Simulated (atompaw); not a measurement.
Pseudopotential generation for chlorine (Cl): PAW (atompaw), PBE, scalar-relativistic.

| Item | Value |
| --- | --- |
| Element | chlorine |
| Generator | atompaw 4.2.0.5 |
| Type | PAW |
| Functional | PBE |
| Relativity | scalar-relativistic |
| Frozen core | [He] |
| Valence charge | 15 |
| Reference configuration | 2s2 2p6 3s2 3p5 |
| Partial waves | 2s (bound): rc 0.45 bohr; 3s (bound): rc 0.80 bohr; 2p (bound): rc 0.60 bohr; 3p (bound): rc 0.80 bohr; 3d channel at 0.1 Ry: rc 0.80 bohr; 3d channel at 1.4 Ry: rc 0.80 bohr |
| Local potential | ultrasoft scheme with l = 3 at -0.5 Ry, radius 0.75 bohr |
| Core correction | smooth core density matched at 0.70 bohr |
| Augmentation charge | gaussian compensation charge, radius 0.75 bohr; PAW radius 0.80 bohr; waves and projectors: custom polynom2 7 10 vanderbiltortho |

All-electron outer shells of the reference configuration (PBE, scalar-relativistic, ld1.x):

```csv
shell,level (eV),outermost node (bohr),outermost maximum (bohr)
1s,-2751.31,–,0.06
2s,-252.70,0.12,0.36
2p,-191.63,–,0.30
3s,-20.69,0.55,1.29
3p,-8.59,0.53,1.43
```

Problem. Does the generator finish with these settings?

Solution. No. atompaw 4.2.0.5 stopped with "atompaw: The overlap operator has at least one negative eigenvalue!": the overlap operator built from these waves and projectors is not positive definite.

The atompaw run behind this lasted 0.65 s of wall time on one thread (processor not recorded).
